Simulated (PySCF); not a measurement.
Estimate the missing entries of this data sheet.

Species: P4Se4 realgar, P4Se4.
Geometry (PBE0-D3(BJ)/def2-SVP, Å), atoms numbered from 1 in this order:
```xyz
8
P4Se4 angstrom
P      1.2400   -1.3013   -0.6193
Se     1.8935    0.7996   -1.1648
P      0.1305    1.8524   -0.2128
Se     0.6616    1.2056    1.8923
P      0.3555   -1.0112    1.5437
Se    -1.8669   -0.8137    1.1395
P     -1.6545    0.4151   -0.7509
Se    -0.6215   -1.2322   -1.9114
```

```tsv
property	level	value
point group	PBE0-D3(BJ)/def2-SVP	?
rotational constants A, B, C	PBE0-D3(BJ)/def2-SVP	?
dipole moment	PBE0/def2-SVPD	0.00 D by symmetry (numerical residue 0.01 D)
HOMO energy	PBE0/def2-SVPD	-6.31 eV
LUMO energy	PBE0/def2-SVPD	-2.42 eV
lowest singlet excitation	TDDFT PBE0/def2-SVPD	?
lowest triplet excitation (Tamm–Dancoff)	TDA PBE0/def2-SVPD	?
static isotropic polarisability	PBE0/def2-SVPD	194.9 au
electronic spatial extent ⟨r²⟩ about the centre of nuclear charge	PBE0/def2-SVPD	3713 bohr²
isotropic shieldings of nuclei other than C and H, by class	GIAO PBE0/pcSseg-1	62 (P1/P3/P5/P7), 734 (Se2/Se4/Se6/Se8) ppm
core binding energies	ΔSCF SCAN, pcX-2 on the ionised atom, pcseg-1 elsewhere, spin-free X2C, 2p3/2 from a spin–orbit splitting computed afterwards within the 2p shell	P2p3/2 137.0 (P1/P3/P5/P7), P1s 2150.6 (P1/P3/P5/P7) eV
```

Gas-phase values; electronic properties from PySCF, density fitting. One conformer (not necessarily the lowest) at the PBE0-D3(BJ)/def2-SVP geometry, without solvent or vibrations. Relativistic effects, spin–orbit coupling among them, are left out (core-ionisation runs apart) although an element past zinc is present. Atoms bound to Se lack the heavy atom's spin–orbit term in their shielding, so their NMR values are less reliable. NMR classes are plain means over equivalent atoms (diastereotopic ones count apart unless rotation or inversion swaps them), as if these changed places fast; in this geometry the members of some classes differ.

What is the point group?

D2d.

What are the rotational constants A, B, C?

0.410, 0.410, 0.261 GHz.

What is the lowest singlet excitation?

2.75 eV (451 nm, f = 0.004 summed over 2 states within 0.01 eV).

Give the lowest triplet excitation (Tamm–Dancoff).

2.52 eV.

2 of the 10 computed singlets lie in the visible range (750 to 380 nm, 1.65 to 3.26 eV), with an oscillator strength of 0.004 in sum. With B = h/(8π²I), that is 505.379 GHz u Å² over I, the principal moments of inertia are 1232.2, 1232.9 and 1934.3 u Å² (most abundant isotopes); the inertial defect Ic − Ia − Ib is -530.8 u Å² (zero for a rigid planar frame, negative otherwise). The rotational constants are those of an oblate symmetric top. The vertical singlet–triplet gap S1 − T1 is 0.23 eV (TDDFT singlet less Tamm–Dancoff triplet). The principal polarisabilities are 173.2, 205.8 and 205.8 au; their mean is the isotropic value.

Timing: 4 timed runs behind this (inputs of 8 atoms) needed 13 s to 3.7 min of wall time each, on one thread of AMD EPYC 9R45. For example: PBE0/pcSseg-1 NMR shielding, 54 s; TDDFT PBE0/def2-SVPD, 54 s; PBE0-D3(BJ)/def2-SVP geometry optimisation, 3.7 min. This isn't a like-for-like benchmark. The hosts were shared with other jobs, which can slow a run.
